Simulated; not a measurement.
The numbers below are computed, except where a source is named.
Species: Md5+. Configuration: [Rn] 5f10 (the NIST ground configuration). Code: a radial shooting solver on a logarithmic mesh with Libxc functionals. Model: scalar-relativistic Kohn-Sham, PBE, spin-polarised, spherical densities, finite nucleus; open shells are filled with parallel spins first (spin-orbit coupling, left out, can overturn this in heavy ions); Fermi nuclear charge, rms radius 5.89 fm (estimated from 0.836 A^(1/3) + 0.57 fm).

Unscreened Slater integrals over Kohn-Sham orbitals (eV). They are taken over the spin-up orbitals.

| integral | value |
|---|---|
| F0(5f,5f) | 25.536 |
| F2(5f,5f) | 12.900 |
| F4(5f,5f) | 8.5091 |
| F6(5f,5f) | 6.2811 |
| F0(5f,6p) | 19.505 |
| F2(5f,6p) | 8.4100 |
| G2(5f,6p) | 4.8876 |
| G4(5f,6p) | 3.7405 |
| F0(5f,6s) | 22.409 |
| G3(5f,6s) | 6.5946 |
| F0(6p,6p) | 17.015 |
| F2(6p,6p) | 9.3816 |
| F0(6p,6s) | 18.495 |
| G1(6p,6s) | 11.417 |
| F0(6s,6s) | 20.690 |

Derived for the open shells (J is the average intra-shell exchange parameter used in DFT+U). 5f: F4/F2 = 0.660, F6/F2 = 0.487, J = (286 F2 + 195 F4 + 250 F6)/6435 = 1.075 eV.

Cost: the run behind this took 0.25 s on one thread (processor not recorded).
